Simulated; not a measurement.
Ag, configuration [Kr] 4d10 5s1. Calculated with a radial shooting solver on a logarithmic mesh with Libxc functionals: scalar-relativistic Kohn-Sham, r2SCAN, spin-polarised, spherical densities, finite nucleus; open shells are filled with parallel spins first (spin-orbit coupling, left out, can overturn this in heavy ions); meta-GGA in the generalised Kohn-Sham scheme; Fermi nuclear charge, rms radius 4.5454 fm.

Normalised radial functions P(r) = r R(r), r in bohr:

r,4p up,4d up,5s up
0.001246,0.0011,0.0000,0.0144
0.001688,0.0019,0.0000,0.0187
0.002288,0.0033,0.0000,0.0241
0.003076,0.0055,0.0000,0.0306
0.004168,0.0095,0.0001,0.0385
0.005649,0.0163,0.0002,0.0474
0.007656,0.0276,0.0004,0.0566
0.01038,0.0461,0.0010,0.0645
0.01395,0.0747,0.0021,0.0685
0.01891,0.1191,0.0049,0.0650
0.02562,0.1822,0.0108,0.0492
0.03473,0.2624,0.0232,0.0169
0.04707,0.3461,0.0478,-0.0308
0.06328,0.3983,0.0913,-0.0814
0.08576,0.3652,0.1644,-0.1121
0.1162,0.1845,0.2677,-0.0882
0.1575,-0.1462,0.3801,0.0047
0.2135,-0.4959,0.4452,0.1242
0.287,-0.6050,0.3826,0.1681
0.389,-0.2717,0.1279,0.0582
0.5272,0.4110,-0.2811,-0.1530
0.7145,1.0089,-0.6855,-0.2698
0.9683,1.1145,-0.8869,-0.1353
1.312,0.7747,-0.8242,0.1858
1.764,0.3692,-0.6136,0.4784
2.391,0.1138,-0.3771,0.6158
3.241,0.0217,-0.1932,0.5605
4.392,0.0024,-0.0799,0.3743
5.952,0.0001,-0.0247,0.1753
8.003,0.0000,-0.0053,0.0556
10.85,0.0000,-0.0006,0.0103
14.7,0.0000,0.0000,0.0010

4p up: eigenvalue -60.251 eV, 2 radial nodes at r = 0.139, 0.443 bohr, <r> = 1.00 bohr, 90 % of the charge inside 1.49 bohr. 4d up: eigenvalue -7.716 eV, 1 radial node at r = 0.431 bohr, <r> = 1.43 bohr, 90 % of the charge inside 2.33 bohr. 5s up: eigenvalue -4.961 eV, 4 radial nodes at r = 0.0391, 0.156, 0.425, 1.11 bohr, <r> = 3.13 bohr, 90 % of the charge inside 4.75 bohr.

The run behind this took 0.25 s on one thread (processor not recorded).
